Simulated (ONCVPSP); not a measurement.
**Bk (Z = 97): ONCV pseudisation with LDA (Perdew-Wang 92), fully relativistic reference atom.**

ONCVPSP 4.0.1 was run on this input:

```
# ATOM AND REFERENCE CONFIGURATION
# atsym  z   nc   nv     iexc    psfile
  Bk 97.00   13    5  -001012      upf
#
#   n    l    f
    1    0    2.00
    2    0    2.00
    2    1    6.00
    3    0    2.00
    3    1    6.00
    3    2   10.00
    4    0    2.00
    4    1    6.00
    4    2   10.00
    4    3   14.00
    5    0    2.00
    5    1    6.00
    5    2   10.00
    5    3    9.00
    6    0    2.00
    6    1    6.00
    7    0    1.75
    7    1    0.25
#
# PSEUDOPOTENTIAL AND OPTIMIZATION
# lmax
    3
#
#   l,   rc,      ep,       ncon, nbas, qcut
    0    2.05    0.00    5    8    4.80
    1    2.35    0.00    4    7    6.50
    2    1.90    0.21    4    7    6.00
    3    1.55    0.00    4    9   11.90
#
# LOCAL POTENTIAL
# lloc, lpopt,  rc(5),   dvloc0
    4    5    1.20    6.00
#
# VANDERBILT-KLEINMAN-BYLANDER PROJECTORs
# l, nproj, debl
    0    2    0.90
    1    2    3.10
    2    2    2.40
    3    2    2.50
#
# MODEL CORE CHARGE
# icmod, fcfact, rcfact
    1    0.45    0.00
#
# LOG DERIVATIVE ANALYSIS
# epsh1, epsh2, depsh
   -4.00    5.00    0.02
#
# OUTPUT GRID
# rlmax, drl
    6.00    0.01
#
# TEST CONFIGURATIONS
# ncnf
    4
# nvcnf
#   n    l    f
    5
    5    3    9.00
    6    0    2.00
    6    1    6.00
    7    0    2.00
    7    1    0.00
#
    5
    5    3    9.00
    6    0    2.00
    6    1    6.00
    7    0    1.00
    7    1    0.00
#
    5
    5    3    9.00
    6    0    2.00
    6    1    6.00
    7    0    0.00
    7    1    0.00
#
    6
    5    3    9.00
    6    0    2.00
    6    1    6.00
    7    0    0.00
    7    1    0.00
    6    2    1.00
#
```

Command:

```bash
oncvpspr.x < Bk.dat > Bk.out
```

Output (shortened: citation, most of the input echo, consistency checks and plot data are left out):

```
ONCVPSP  (Optimized Norm-Conservinng Vanderbilt PSeudopotential)
relativistic version 4.0.1

#   n    l    f        energy (Ha)
    1    0    2.00    -4.8477666D+03
    2    0    2.00    -9.2401608D+02
    2    1    6.00    -7.0866611D+02    -8.9231540D+02
    3    0    2.00    -2.3710852D+02
    3    1    6.00    -1.7983202D+02    -2.2273739D+02
    3    2   10.00    -1.4919895D+02    -1.5762329D+02
    4    0    2.00    -6.2197475D+01
    4    1    6.00    -4.4143749D+01    -5.5636707D+01
    4    2   10.00    -3.1802172D+01    -3.3872192D+01
    4    3   14.00    -1.7695168D+01    -1.8258502D+01
    5    0    2.00    -1.4125162D+01
    5    1    6.00    -8.5645037D+00    -1.1474664D+01
    5    2   10.00    -4.2833219D+00    -4.7154158D+00
    5    3    9.00    -1.2628276D-01    -1.7984057D-01
    6    0    2.00    -2.0163802D+00
    6    1    6.00    -7.9391788D-01    -1.2422289D+00
    7    0    1.75    -1.6314776D-01
    7    1    0.25    -3.8971411D-02    -6.1243490D-02

Reference configufation results
  iterations    33
  all-electron total energy (Ha)   -3.22132396D+04

Begin loop to  construct optimized pseudo wave functions
and semi-local pseudopoentials for all angular momenta

Calculating optimized projector #   1

 for l=   0

    Fraction of norm inside rc  0.940819
    Optimizing pswf for qcut=   4.80 a_B^-1,  ecut=  11.54 Ha
    Residual kinetic energy error=  2.55D-03 Ha

    Energy error per electron        Cutoff
         Ha          eV             Ha
         0.01000     0.27211        9.40
         0.00100     0.02721       20.34
         0.00010     0.00272       38.08
         0.00001     0.00027       43.65

Calculating optimized projector #   2

 for l=   0

    Fraction of norm inside rc  0.054138
    Optimizing pswf for qcut=   4.80 a_B^-1,  ecut=  11.54 Ha
    Residual kinetic energy error=  7.54D-04 Ha

    Energy error per electron        Cutoff
         Ha          eV             Ha
         0.01000     0.27211        7.20
         0.00100     0.02721       11.19
         0.00010     0.00272       23.14
         0.00001     0.00027       42.53

Calculating optimized projector #   1

 for l=   1

    Fraction of norm inside rc  0.843477
    Optimizing pswf for qcut=   6.49 a_B^-1,  ecut=  21.07 Ha
    Residual kinetic energy error=  9.98D-08 Ha

    Energy error per electron        Cutoff
         Ha          eV             Ha
         0.01000     0.27211        7.19
         0.00100     0.02721       11.94
         0.00010     0.00272       14.90
         0.00001     0.00027       17.03

Calculating optimized projector #   2

 for l=   1

    Fraction of norm inside rc  0.023207
    Optimizing pswf for qcut=   6.49 a_B^-1,  ecut=  21.07 Ha
    Residual kinetic energy error=  1.25D-08 Ha

    Energy error per electron        Cutoff
         Ha          eV             Ha
         0.01000     0.27211        2.39
         0.00100     0.02721        6.75
         0.00010     0.00272       12.22
         0.00001     0.00027       15.33

Calculating optimized projector #   1

 for l=   1

    Fraction of norm inside rc  0.941583
    Optimizing pswf for qcut=   6.49 a_B^-1,  ecut=  21.07 Ha
    Residual kinetic energy error=  7.24D-08 Ha

    Energy error per electron        Cutoff
         Ha          eV             Ha
         0.01000     0.27211        5.63
         0.00100     0.02721        7.40
         0.00010     0.00272       13.08
         0.00001     0.00027       16.05

Calculating optimized projector #   2

 for l=   1

    Fraction of norm inside rc  0.031627
    Optimizing pswf for qcut=   6.49 a_B^-1,  ecut=  21.07 Ha
    Residual kinetic energy error=  4.74D-08 Ha

    Energy error per electron        Cutoff
         Ha          eV             Ha
         0.01000     0.27211        3.71
         0.00100     0.02721        5.63
         0.00010     0.00272       11.18
         0.00001     0.00027       15.56

WARNING wellstate: moderately localized bound state found for n= 6 l=  2
WARNING scattering state with energy  0.05000000
WARNING will be used for the first projector

   Wellstate for l =  2  n =  6 kap= -3
     eigenvalue =   0.0500
     asymptotic potential =   0.5500
     half-point radius =  3.9750

   Wellstate for l =  2  n =  8 kap= -3
     eigenvalue =   2.4500
     asymptotic potential =   2.9500
     half-point radius =  3.9982

Calculating optimized projector #   1

 for l=   2

    Fraction of norm inside rc  0.241984
    Optimizing pswf for qcut=   6.01 a_B^-1,  ecut=  18.04 Ha
    Residual kinetic energy error=  8.21D-06 Ha

    Energy error per electron        Cutoff
         Ha          eV             Ha
         0.01000     0.27211        4.01
         0.00100     0.02721        5.74
         0.00010     0.00272       11.64
         0.00001     0.00027       15.77

Calculating optimized projector #   2

 for l=   2

    Fraction of norm inside rc  0.119758
    Optimizing pswf for qcut=   6.01 a_B^-1,  ecut=  18.04 Ha
    Residual kinetic energy error=  2.40D-03 Ha

    Energy error per electron        Cutoff
         Ha          eV             Ha
         0.01000     0.27211        5.98
         0.00100     0.02721       35.83
         0.00010     0.00272       62.99
         0.00001     0.00027       78.21

   Wellstate for l =  2  n =  6 kap=  2
     eigenvalue =   0.2100

   Wellstate for l =  2  n =  8 kap=  2
     eigenvalue =   2.4183

Calculating optimized projector #   1

 for l=   2

    Fraction of norm inside rc  0.278697
    Optimizing pswf for qcut=   6.01 a_B^-1,  ecut=  18.04 Ha
    Residual kinetic energy error=  3.06D-06 Ha

    Energy error per electron        Cutoff
         Ha          eV             Ha
         0.01000     0.27211        4.55
         0.00100     0.02721        7.27
         0.00010     0.00272       13.75
         0.00001     0.00027       16.69

Calculating optimized projector #   2

 for l=   2

    Fraction of norm inside rc  0.119663
    Optimizing pswf for qcut=   6.01 a_B^-1,  ecut=  18.04 Ha
    Residual kinetic energy error=  7.24D-04 Ha

    Energy error per electron        Cutoff
         Ha          eV             Ha
         0.01000     0.27211        6.22
         0.00100     0.02721       11.62
         0.00010     0.00272       58.72
         0.00001     0.00027       68.73

   Wellstate for l =  3  n =  7 kap= -4
     eigenvalue =   2.3737
     asymptotic potential =   2.8737
     half-point radius =  3.6452

Calculating optimized projector #   1

 for l=   3

    Fraction of norm inside rc  0.749238
    Optimizing pswf for qcut=  11.89 a_B^-1,  ecut=  70.69 Ha
    Residual kinetic energy error=  8.80D-07 Ha

    Energy error per electron        Cutoff
         Ha          eV             Ha
         0.01000     0.27211       43.89
         0.00100     0.02721       51.98
         0.00010     0.00272       58.61
         0.00001     0.00027       63.86

Calculating optimized projector #   2

 for l=   3

    Fraction of norm inside rc  0.077760
    Optimizing pswf for qcut=  11.89 a_B^-1,  ecut=  70.69 Ha
    Residual kinetic energy error=  5.67D-07 Ha

    Energy error per electron        Cutoff
         Ha          eV             Ha
         0.01000     0.27211       41.53
         0.00100     0.02721       51.17
         0.00010     0.00272       58.80
         0.00001     0.00027       64.52

   Wellstate for l =  3  n =  7 kap=  3
     eigenvalue =   2.3202

Calculating optimized projector #   1

 for l=   3

    Fraction of norm inside rc  0.777328
    Optimizing pswf for qcut=  11.89 a_B^-1,  ecut=  70.69 Ha
    Residual kinetic energy error=  4.08D-07 Ha

    Energy error per electron        Cutoff
         Ha          eV             Ha
         0.01000     0.27211       44.43
         0.00100     0.02721       52.36
         0.00010     0.00272       58.87
         0.00001     0.00027       63.85

Calculating optimized projector #   2

 for l=   3

    Fraction of norm inside rc  0.078197
    Optimizing pswf for qcut=  11.89 a_B^-1,  ecut=  70.69 Ha
    Residual kinetic energy error=  6.44D-07 Ha

    Energy error per electron        Cutoff
         Ha          eV             Ha
         0.01000     0.27211       41.95
         0.00100     0.02721       51.54
         0.00010     0.00272       59.12
         0.00001     0.00027       64.78

Construct Vanderbilt / Kleinmman-Bylander projectors

B matrix Hermiticity error, ll=  0  kap= -1
   1   2    2.0218D-04

  Orthonormal projector coefficients  1.1562E+01  2.0796E+00

B matrix Hermiticity error, ll=  1  kap= -2
   1   2    3.4939D-05

  Orthonormal projector coefficients  7.5986E+00  9.5576E-01

B matrix Hermiticity error, ll=  1  kap=  1
   1   2    7.7132D-05

  Orthonormal projector coefficients  6.9733E+00  1.0498E+00

B matrix Hermiticity error, ll=  2  kap= -3
   1   2   -1.9878D-04

  Orthonormal projector coefficients  5.8232E+00  1.1139E+00

B matrix Hermiticity error, ll=  2  kap=  2
   1   2   -2.1185D-04

  Orthonormal projector coefficients  5.5086E+00  7.8043E-01

B matrix Hermiticity error, ll=  3  kap= -4
   1   2   -4.4469D-04

  Orthonormal projector coefficients -7.9100E+00 -2.1694E+00

B matrix Hermiticity error, ll=  3  kap=  3
   1   2   -4.6490D-04

  Orthonormal projector coefficients -8.1648E+00 -2.2850E+00

 Orthonormal scalar projector coefficients, l =  1
  7.3316E+00  1.0220E+00  2.2816E-02  9.0808E-04

 Orthonormal spin-orbit projector coefficients, l =  1
  1.0734E+00 -7.7812E-01  6.9575E-02 -1.0686E-02

 Orthonormal scalar projector coefficients, l =  2
  5.6549E+00  9.7339E-01  4.8952E-02  5.4323E-04

 Orthonormal spin-orbit projector coefficients, l =  2
  5.1224E-01 -3.0944E-01  6.2928E-02 -6.5221E-03

 Orthonormal scalar projector coefficients, l =  3
 -8.0191E+00 -2.2190E+00 -8.9402E-06 -5.6975E-06

 Orthonormal spin-orbit projector coefficients, l =  3
  7.4956E-02  3.1322E-02 -3.0057E-04 -1.4272E-04

Model core correction analysis
  based on d2Exc/dn_idn_j

d2excae - all-electron derivatives

   -1.189452D-02   -1.141953D-02   -8.413898D-03   -8.232809D-04
   -2.858017D-04
   -1.141949D-02   -1.561117D-02   -1.225741D-02   -9.056115D-04
   -3.987177D-04
   -8.413863D-03   -1.225741D-02   -1.231694D-02   -1.049777D-03
   -3.290718D-04
   -8.232827D-04   -9.056159D-04   -1.049787D-03   -2.901046D-04
   -3.090158D-05
   -2.858027D-04   -3.987210D-04   -3.290744D-04   -3.090164D-05
   -1.106164D-05

d2excps - pseudofunction derivatives with no core correction

   -2.587395D-02   -2.237602D-02   -1.546374D-02   -1.645779D-03
   -5.794685D-04
   -2.237606D-02   -2.367235D-02   -1.816006D-02   -1.505731D-03
   -6.100014D-04
   -1.546377D-02   -1.816011D-02   -1.739661D-02   -1.581181D-03
   -4.825776D-04
   -1.645810D-03   -1.505772D-03   -1.581216D-03   -4.364175D-04
   -4.905158D-05
   -5.794799D-04   -6.100143D-04   -4.825864D-04   -4.905179D-05
   -1.690795D-05

rms 2nd derivative error    5.285281E-03

Polynomial model core charge

d2excps - pseudofunction derivatives with core correction

   -1.550715D-02   -1.516982D-02   -1.182098D-02   -1.075055D-03
   -4.032940D-04
   -1.516976D-02   -1.765833D-02   -1.503149D-02   -1.025760D-03
   -4.670991D-04
   -1.182088D-02   -1.503145D-02   -1.551814D-02   -1.375620D-03
   -4.026652D-04
   -1.075059D-03   -1.025766D-03   -1.375653D-03   -3.867743D-04
   -3.898265D-05
   -4.032965D-04   -4.671053D-04   -4.026719D-04   -3.898286D-05
   -1.329405D-05

rms 2nd derivative error    1.945773E-03

Pseudoatom total energy -111.673832

Diagnostic tests using Vanderbilt-Kleinman-Bylander pseudopotentials
  relativistic with J = L +/- 1/2 projectors

   l  kap   rcore       rmatch      e in        delta e    norm test   slope test

   0  -1   2.0579968   2.1204821  -2.0163802  -0.0000007   1.0001540   1.0001475
   0  -1   2.0579968   2.1204821  -0.1631478  -0.0000049   1.0001540   1.0002286

   1  -2   2.3615561   2.4332580  -0.7939179  -0.0000015   1.0000967   1.0001039
   1   1   2.3615561   2.4332580  -1.2422289   0.0000005   1.0001393   1.0001359
   1  -2   2.3615561   2.4332580  -0.0389714   0.0000004   1.0000240   1.0000214
   1   1   2.3615561   2.4332580  -0.0612435   0.0000018   1.0000351   1.0000310

   2  -3   1.9040176   1.9618277   0.0500000   0.0000076   1.0001364   1.0001364
   2   2   1.9040176   1.9618277   0.0182861   0.0000110   1.0001360   1.0001360
   2  -3   1.9040176   1.9618277   2.4500000   0.0000030   1.0004030   1.0004030
   2   2   1.9040176   1.9618277   2.4216775   0.0000022   1.0003999   1.0003999

   3  -4   1.5536014   1.6007721  -0.1262828  -0.0000095   1.0001975   1.0002208
   3   3   1.5536014   1.6007721  -0.1798406   0.0000101   1.0002284   1.0001760
   3  -4   1.5536014   1.6007721   2.3737172   0.0000606   1.0004535   1.0004535
   3   3   1.5536014   1.6007721   2.3624341   0.0000792   1.0004414   1.0004414

Diagnostic tests using Vanderbilt-Kleinman-Bylander pseudopotentials
  relativistic with scalar and spin-orbit non-local projectors

   l  kap   rcore       rmatch      e in        delta e    norm test   slope test

   0  -1   2.0579968   2.1204821  -2.0163802  -0.0000007   1.0001540   1.0001475
   0  -1   2.0579968   2.1204821  -0.1631478  -0.0000049   1.0001540   1.0002286

   1  -2   2.3615561   2.4332580  -0.7939179  -0.0001583   1.0001214   0.9999544
   1   1   2.3615561   2.4332580  -1.2422289  -0.0001305   1.0001166   1.0000374
   1  -2   2.3615561   2.4332580  -0.0389714  -0.0000020   0.9997746   0.9999939
   1   1   2.3615561   2.4332580  -0.0612435   0.0000018   1.0000349   1.0000309

   2  -3   1.9040176   1.9618277   0.0500000  -0.0000285   1.0001359   1.0001359
   2   2   1.9040176   1.9618277   0.0182861  -0.0000246   1.0001351   1.0001351
   2  -3   1.9040176   1.9618277   2.4500000  -0.0000177   1.0003969   1.0003969
   2   2   1.9040176   1.9618277   2.4216775  -0.0000144   1.0003932   1.0003932

   3  -4   1.5536014   1.6007721  -0.1262828  -0.0000084   1.0001977   1.0002225
   3   3   1.5536014   1.6007721  -0.1798406   0.0000112   1.0002285   1.0001775
   3  -4   1.5536014   1.6007721   2.3737172   0.0000606   1.0004533   1.0004533
   3   3   1.5536014   1.6007721   2.3624341   0.0000793   1.0004412   1.0004412

Ghost test for J = L + 1/2

 Testing for bound ghosts
   n   l    E NL Schr. Eq   E Basis Diag.   E Cutoff

   1   0       -2.016381       -2.016368     62.45
   2   0       -0.163153       -0.126716     62.45

   2   1       -0.793919       -0.793885     40.25
   3   1       -0.038971        0.041785     40.25

   3   2       -0.046717       -0.006299     70.72

   4   3       -0.126292       -0.123576    204.62

 Testing for highly-localized positive-energy ghosts
       l    <radius>/rc     E Basis Diag.   E Cutoff

       1        0.527635        3.306094     40.25  WARNING - GHOST(+)

       2        0.966405        5.782132     70.72  WARNING - GHOST(+)

Ghost test for J = L - 1/2

 Testing for bound ghosts
   n   l    E NL Schr. Eq   E Basis Diag.   E Cutoff

   1   0       -2.016381       -2.016368     62.45
   2   0       -0.163153       -0.126716     62.45

   2   1       -1.242228       -1.242185     40.25
   3   1       -0.061242       -0.013209     40.25

   3   2       -0.062920       -0.031832     70.72

   4   3       -0.179830       -0.177989    204.62

 Testing for highly-localized positive-energy ghosts
       l    <radius>/rc     E Basis Diag.   E Cutoff

       1        0.863697        4.448005     40.25  WARNING - GHOST(+)

Test configuration 0

   n   l kap    f        eae           eps        diff
   1   0  -1  2.0000-4847.76657869
   2   0  -1  2.0000 -924.01607594
   2   1  -2  4.0000 -708.66610611
   2   1   1  2.0000 -892.31540103
   3   0  -1  2.0000 -237.10851964
   3   1  -2  4.0000 -179.83202112
   3   1   1  2.0000 -222.73739363
   3   2  -3  6.0000 -149.19894524
   3   2   2  4.0000 -157.62329448
   4   0  -1  2.0000  -62.19747521
   4   1  -2  4.0000  -44.14374913
   4   1   1  2.0000  -55.63670656
   4   2  -3  6.0000  -31.80217169
   4   2   2  4.0000  -33.87219179
   4   3  -4  8.0000  -17.69516810
   4   3   3  6.0000  -18.25850221
   5   0  -1  2.0000  -14.12516206
   5   1  -2  4.0000   -8.56450368
   5   1   1  2.0000  -11.47466372
   5   2  -3  6.0000   -4.28332187
   5   2   2  4.0000   -4.71541585
   5   3  -4  5.1429   -0.12628276   -0.12629225   -9.49E-06
   5   3   3  3.8571   -0.17984057   -0.17983043    1.01E-05
   6   0  -1  2.0000   -2.01638024   -2.01638093   -6.85E-07
   6   1  -2  4.0000   -0.79391788   -0.79391934   -1.46E-06
   6   1   1  2.0000   -1.24222892   -1.24222839    5.37E-07
   7   0  -1  1.7500   -0.16314776   -0.16315265   -4.88E-06
   7   1  -2  0.1667   -0.03897141   -0.03897102    3.88E-07
   7   1   1  0.0833   -0.06124349   -0.06124171    1.78E-06

    Total energies and differences
      AE_ref= -3.22132396E+04  AE_tst= -3.22132396E+04  dif=  0.00E+00
      PS_ref= -1.11673832E+02  PS_tst= -1.11673832E+02  dif=  2.84E-13
      PSP excitation error= -2.84E-13

Test configuration 1

   n   l kap    f        eae           eps        diff
   1   0  -1  2.0000-4847.75045248
   2   0  -1  2.0000 -924.00014775
   2   1  -2  4.0000 -708.65018863
   2   1   1  2.0000 -892.29944677
   3   0  -1  2.0000 -237.09273520
   3   1  -2  4.0000 -179.81624051
   3   1   1  2.0000 -222.72160138
   3   2  -3  6.0000 -149.18315999
   3   2   2  4.0000 -157.60750407
   4   0  -1  2.0000  -62.18165980
   4   1  -2  4.0000  -44.12792737
   4   1   1  2.0000  -55.62089136
   4   2  -3  6.0000  -31.78635130
   4   2   2  4.0000  -33.85637258
   4   3  -4  8.0000  -17.67936410
   4   3   3  6.0000  -18.24269935
   5   0  -1  2.0000  -14.10931531
   5   1  -2  4.0000   -8.54860754
   5   1   1  2.0000  -11.45880740
   5   2  -3  6.0000   -4.26735290
   5   2   2  4.0000   -4.69946783
   5   3  -4  5.1429   -0.11021152   -0.11022967   -1.81E-05
   5   3   3  3.8571   -0.16373012   -0.16372625    3.88E-06
   6   0  -1  2.0000   -1.99994067   -1.99999393   -5.33E-05
   6   1  -2  4.0000   -0.77764022   -0.77767977   -3.95E-05
   6   1   1  2.0000   -1.22577018   -1.22583334   -6.32E-05
   7   0  -1  2.0000   -0.15260577   -0.15261330   -7.53E-06
   7   1  -2  0.0000   -0.03038874   -0.03038874    0.00E+00
   7   1   1  0.0000   -0.05232575   -0.05232575    0.00E+00

    Total energies and differences
      AE_ref= -3.22132396E+04  AE_tst= -3.22132685E+04  dif= -2.89E-02
      PS_ref= -1.11673832E+02  PS_tst= -1.11702753E+02  dif= -2.89E-02
      PSP excitation error= -3.74E-06

Test configuration 2

   n   l kap    f        eae           eps        diff
   1   0  -1  2.0000-4847.99224858
   2   0  -1  2.0000 -924.24065086
   2   1  -2  4.0000 -708.89064605
   2   1   1  2.0000 -892.54017082
   3   0  -1  2.0000 -237.33222375
   3   1  -2  4.0000 -180.05570348
   3   1   1  2.0000 -222.96115279
   3   2  -3  6.0000 -149.42265528
   3   2   2  4.0000 -157.84703747
   4   0  -1  2.0000  -62.42127508
   4   1  -2  4.0000  -44.36757585
   4   1   1  2.0000  -55.86050854
   4   2  -3  6.0000  -32.02598926
   4   2   2  4.0000  -34.09600606
   4   3  -4  8.0000  -17.91889721
   4   3   3  6.0000  -18.48222667
   5   0  -1  2.0000  -14.34905949
   5   1  -2  4.0000   -8.78864546
   5   1   1  2.0000  -11.69860926
   5   2  -3  6.0000   -4.50782206
   5   2   2  4.0000   -4.93981409
   5   3  -4  5.1429   -0.35118968   -0.35058840    6.01E-04
   5   3   3  3.8571   -0.40495261   -0.40430829    6.44E-04
   6   0  -1  2.0000   -2.24301129   -2.24227454    7.37E-04
   6   1  -2  4.0000   -1.01980978   -1.01943379    3.76E-04
   6   1   1  2.0000   -1.46894385   -1.46830516    6.39E-04
   7   0  -1  1.0000   -0.35140015   -0.35126453    1.36E-04
   7   1  -2  0.0000   -0.18343134   -0.18343134    0.00E+00
   7   1   1  0.0000   -0.22376943   -0.22376943    0.00E+00

    Total energies and differences
      AE_ref= -3.22132396E+04  AE_tst= -3.22130185E+04  dif=  2.21E-01
      PS_ref= -1.11673832E+02  PS_tst= -1.11452821E+02  dif=  2.21E-01
      PSP excitation error=  4.89E-05

Test configuration 3

psatom_r: WARNING lschvkbb convergence error n,l,kap,iter=   3   1  -2

ea(ii),et,emin,emax -4.198707E-02 -4.618578E-02 -4.618578E-02 -4.618578E-02
run_config_r: WARNING for fully non-local PS atom,
 WARNING no output for configuration 4

Test configuration 4

psatom_r: WARNING lschvkbb convergence error n,l,kap,iter=   3   1  -2

ea(ii),et,emin,emax -4.198707E-02 -4.618578E-02 -4.618578E-02 -4.618578E-02
run_config_r: WARNING for fully non-local PS atom,
 WARNING no output for configuration 5
```

The run took about 10 s on one core of a shared server CPU.
